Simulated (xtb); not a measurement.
C$_{4}$H$_{12}$Al$_{2}$F$_{2}$, singlet, from a rough starting geometry (GFN-xTB shapes and energies of metal compounds can be far from the true ones); GFN2-xTB (xtb).

Here is a job for xtb.
```
$ xtb mol.xyz --gfn 2 --opt vtight --json

# file mol.xyz
20

Al     1.42230105     0.03753473     0.00792750
Al    -1.44800423     0.02467275    -0.04283055
F     -0.00005719     1.11028219    -0.02031608
C      2.20297573     0.00395023     1.83907356
H      2.07908260    -0.93536774     2.28725778
H      1.79431930     0.77866341     2.48081626
H      3.25924834     0.16300877     1.78078730
C      2.20773224    -0.04025147    -1.83116180
H      2.55531690    -0.95967338    -2.10998220
H      3.02362409     0.69186963    -1.91575166
H      1.46755740     0.28084323    -2.58723497
F      0.03238456    -1.14304015    -0.06033034
C     -2.19244323     0.01498390     1.78300964
H     -2.74326589    -0.91460031     2.01058085
H     -2.86203631     0.89081670     2.03583860
H     -1.43154280     0.01209221     2.59735453
C     -2.19436524     0.02803204    -1.81633656
H     -2.35447365    -1.01346014    -2.25127137
H     -1.57718320     0.56161794    -2.53743471
H     -3.21365126     0.42971424    -1.88050710
```

What the program printed (banner, timings and long lists left out):

```
   ID    Z sym.   atoms
    1   13 Al     1, 2
    2    9 F      3, 12
    3    6 C      4, 8, 13, 17
    4    1 H      5-7, 9-11, 14-16, 18-20

           -------------------------------------------------
          |                Calculation Setup                |
           -------------------------------------------------

           -------------------------------------------------
          |                 G F N 2 - x T B                 |
           -------------------------------------------------

          ...................................................
          :                      SETUP                      :
          :.................................................:
          :  # basis functions                  56          :
          :  # atomic orbitals                  54          :
          :  # shells                           30          :
          :  # electrons                        48          :
          :  max. iterations                   250          :
          :  Hamiltonian                  GFN2-xTB          :
          :  restarted?                      false          :
          :  GBSA solvation                  false          :
          :  PC potential                    false          :
          :  electronic temp.          300.0000000     K    :
          :  accuracy                    1.0000000          :
          :  -> integral cutoff          0.2500000E+02      :
          :  -> integral neglect         0.1000000E-07      :
          :  -> SCF convergence          0.1000000E-05 Eh   :
          :  -> wf. convergence          0.1000000E-03 e    :
          :  Broyden damping             0.4000000          :
          :  net charge                          0          :
          :  unpaired electrons                  0          :
          ...................................................

 iter      E             dE          RMSdq      gap      omega  full diag
   1    -26.6099387 -0.266099E+02  0.123E+01    5.80       0.0  T
   2    -26.6778775 -0.679388E-01  0.908E+00    5.64       1.0  T
   3    -26.6604087  0.174687E-01  0.336E+00    5.47       1.0  T
   4    -26.6904806 -0.300719E-01  0.725E-01    5.99       1.0  T
   5    -26.6952528 -0.477219E-02  0.162E+00    5.73       1.0  T
   6    -26.6966819 -0.142909E-02  0.358E-01    5.81       1.0  T
   7    -26.6967306 -0.487018E-04  0.944E-02    5.85       1.0  T
   8    -26.6967465 -0.158964E-04  0.722E-02    5.84       1.0  T
   9    -26.6967506 -0.407793E-05  0.183E-02    5.84       1.2  T
  10    -26.6967509 -0.316107E-06  0.705E-03    5.84       3.2  T
  11    -26.6967509 -0.520736E-07  0.328E-03    5.84       6.8  T
  12    -26.6967510 -0.276427E-07  0.528E-04    5.84      42.4  T
  13    -26.6967510  0.551857E-09  0.646E-04    5.84      34.6  T

   *** convergence criteria satisfied after 13 iterations ***

         :::::::::::::::::::::::::::::::::::::::::::::::::::::
         ::                     SUMMARY                     ::
         :::::::::::::::::::::::::::::::::::::::::::::::::::::
         :: total energy             -26.431774436026 Eh    ::
         :: gradient norm              0.110726253262 Eh/a0 ::
         :: HOMO-LUMO gap              5.842653232674 eV    ::
         ::.................................................::
         :: SCC energy               -26.696686763301 Eh    ::
         :: -> isotropic ES            0.083561398704 Eh    ::
         :: -> anisotropic ES          0.002543450133 Eh    ::
         :: -> anisotropic XC          0.002729201809 Eh    ::
         :: -> dispersion             -0.011235058729 Eh    ::
         :: repulsion energy           0.264912327275 Eh    ::
         :: add. restraining           0.000000000000 Eh    ::
         :: total charge               0.000000000000 e     ::
         :::::::::::::::::::::::::::::::::::::::::::::::::::::

      -----------------------------------------------------------
     |                   =====================                   |
     |                        A N C O P T                        |
     |                   =====================                   |
     |               Approximate Normal Coordinate               |
     |                Rational Function Optimizer                |
      -----------------------------------------------------------
      -----------------------------------------------------------
     |                   =====================                   |
     |                        A N C O P T                        |
     |                   =====================                   |
     |               Approximate Normal Coordinate               |
     |                Rational Function Optimizer                |
      -----------------------------------------------------------

          ...................................................
          :                      SETUP                      :
          :.................................................:
          :   optimization level         verytight          :
          :   max. optcycles                   400          :
          :   ANC micro-cycles                  20          :
          :   degrees of freedom                54          :
          :.................................................:
          :   RF solver                   davidson          :
          :   write xtbopt.log                true          :
          :   linear?                        false          :
          :   energy convergence         0.1000000E-06 Eh   :
          :   grad. convergence          0.2000000E-03 Eh/α :
          :   maxmium RF displ.          1.0000000          :
          :   Hlow (freq-cutoff)         0.1000000E-01      :
          :   Hmax (freq-cutoff)         5.0000000          :
          :   S6 in model hess.         20.0000000          :
          ...................................................

generating ANC from exact Hessian ...
[...]
 * total energy  :   -26.4436711 Eh     change       -0.8844619E-06 Eh
 * total energy  :   -26.4436711 Eh     change        0.6658623E-07 Eh
 * total energy  :   -26.4436716 Eh     change       -0.5336758E-06 Eh
 * total energy  :   -26.4436719 Eh     change       -0.3388061E-06 Eh
 * total energy  :   -26.4436723 Eh     change       -0.3173918E-06 Eh
 * total energy  :   -26.4436727 Eh     change       -0.4483561E-06 Eh
 * total energy  :   -26.4436731 Eh     change       -0.4241966E-06 Eh
 * total energy  :   -26.4436738 Eh     change       -0.6657111E-06 Eh
 * total energy  :   -26.4436743 Eh     change       -0.5274591E-06 Eh
 * total energy  :   -26.4436747 Eh     change       -0.3746168E-06 Eh
 * total energy  :   -26.4436749 Eh     change       -0.1965563E-06 Eh
 * total energy  :   -26.4436750 Eh     change       -0.9021428E-07 Eh
   *** GEOMETRY OPTIMIZATION CONVERGED AFTER 44 ITERATIONS ***
         :: total energy             -26.443674983542 Eh    ::
[...]
        12        2.0000           -0.4810719             -13.0906
        13        2.0000           -0.4508837             -12.2692
        14        2.0000           -0.4496069             -12.2344
        15        2.0000           -0.4492029             -12.2234
        16        2.0000           -0.4478783             -12.1874
        17        2.0000           -0.4451642             -12.1135
        18        2.0000           -0.4449863             -12.1087
        19        2.0000           -0.4441186             -12.0851
        20        2.0000           -0.4431368             -12.0584
        21        2.0000           -0.4224485             -11.4954
        22        2.0000           -0.4081847             -11.1073
        23        2.0000           -0.3629554              -9.8765
        24        2.0000           -0.3612679              -9.8306 (HOMO)
        25                         -0.1439424              -3.9169 (LUMO)
        26                         -0.1417853              -3.8582
        27                         -0.1173051              -3.1920
        28                         -0.0975405              -2.6542
        29                         -0.0643110              -1.7500
        30                         -0.0264220              -0.7190
        31                         -0.0154958              -0.4217
        32                          0.0222673               0.6059
        33                          0.0524928               1.4284
        34                          0.0889378               2.4201
        35                          0.1046733               2.8483
       ...                                ...                  ...
        54                          1.1740619              31.9479
      -------------------------------------------------------------
                  HL-Gap            0.2173255 Eh            5.9137 eV
             Fermi-level           -0.2526051 Eh           -6.8737 eV

     #   Z          covCN         q      C6AA      α(0)
     1  13 Al       3.674     0.381    93.083    19.660
     2  13 Al       3.674     0.381    93.083    19.660
     3   9 F        1.330    -0.242    11.670     4.037
     4   6 C        3.610    -0.227    25.668     7.317
     5   1 H        0.924     0.061     2.187     2.313
     6   1 H        0.924     0.062     2.176     2.307
     7   1 H        0.924     0.034     2.524     2.485
     8   6 C        3.610    -0.229    25.699     7.321
     9   1 H        0.924     0.042     2.428     2.437
    10   1 H        0.924     0.044     2.392     2.418
    11   1 H        0.924     0.074     2.046     2.237
    12   9 F        1.330    -0.242    11.669     4.037
    13   6 C        3.610    -0.229    25.698     7.321
    14   1 H        0.924     0.042     2.417     2.431
    15   1 H        0.924     0.043     2.404     2.425
    16   1 H        0.924     0.074     2.047     2.237
    17   6 C        3.610    -0.227    25.668     7.317
    18   1 H        0.924     0.060     2.200     2.320
    19   1 H        0.924     0.063     2.164     2.301
    20   1 H        0.924     0.034     2.524     2.485

 Mol. C6AA /au·bohr⁶  :       4026.790216
 Mol. C8AA /au·bohr⁸  :     145847.415313
 Mol. α(0) /au        :        105.063497

Wiberg/Mayer (AO) data.
largest (>0.10) Wiberg bond orders for each atom

 ---------------------------------------------------------------------------
     #   Z sym  total        # sym  WBO       # sym  WBO       # sym  WBO
 ---------------------------------------------------------------------------
     1  13 Al   3.728 --     4 C    1.021     8 C    1.020     3 F    0.621
                            12 F    0.619
     2  13 Al   3.728 --    17 C    1.021    13 C    1.020    12 F    0.621
                             3 F    0.619
     3   9 F    1.342 --     1 Al   0.621     2 Al   0.619
     4   6 C    3.918 --     1 Al   1.021     7 H    0.940     5 H    0.922
                             6 H    0.922
     5   1 H    0.996 --     4 C    0.922
     6   1 H    0.996 --     4 C    0.922
     7   1 H    0.999 --     4 C    0.940
     8   6 C    3.917 --     1 Al   1.020     9 H    0.935    10 H    0.932
                            11 H    0.915
     9   1 H    0.998 --     8 C    0.935
    10   1 H    0.998 --     8 C    0.932
    11   1 H    0.994 --     8 C    0.915
    12   9 F    1.342 --     2 Al   0.621     1 Al   0.619
    13   6 C    3.917 --     2 Al   1.020    14 H    0.934    15 H    0.933
                            16 H    0.915
    14   1 H    0.998 --    13 C    0.934
    15   1 H    0.998 --    13 C    0.933
    16   1 H    0.994 --    13 C    0.915
    17   6 C    3.918 --     2 Al   1.021    20 H    0.939    18 H    0.923
                            19 H    0.921
    18   1 H    0.996 --    17 C    0.923
    19   1 H    0.996 --    17 C    0.921
    20   1 H    0.999 --    17 C    0.939
 ---------------------------------------------------------------------------

Topologies differ in total number of bonds
Writing topology from bond orders to xtbtopo.mol

molecular dipole:
                 x           y           z       tot (Debye)
 q only:        0.001      -0.000      -0.002
   full:        0.001      -0.000      -0.002       0.005
molecular quadrupole (traceless):
                xx          xy          yy          xz          yz          zz
 q only:        1.855      -0.023      -2.635       0.202      -0.007       0.780
  q+dip:       -0.569      -0.033      -6.284       0.226      -0.025       6.852
   full:        3.399      -0.030      -1.930       0.248      -0.003      -1.470

optimized geometry written to: xtbopt.xyz

           -------------------------------------------------
          | TOTAL ENERGY              -26.443674983542 Eh   |
          | GRADIENT NORM               0.000057546754 Eh/α |
          | HOMO-LUMO GAP               5.913727927917 eV   |
           -------------------------------------------------

normal termination of xtb
```
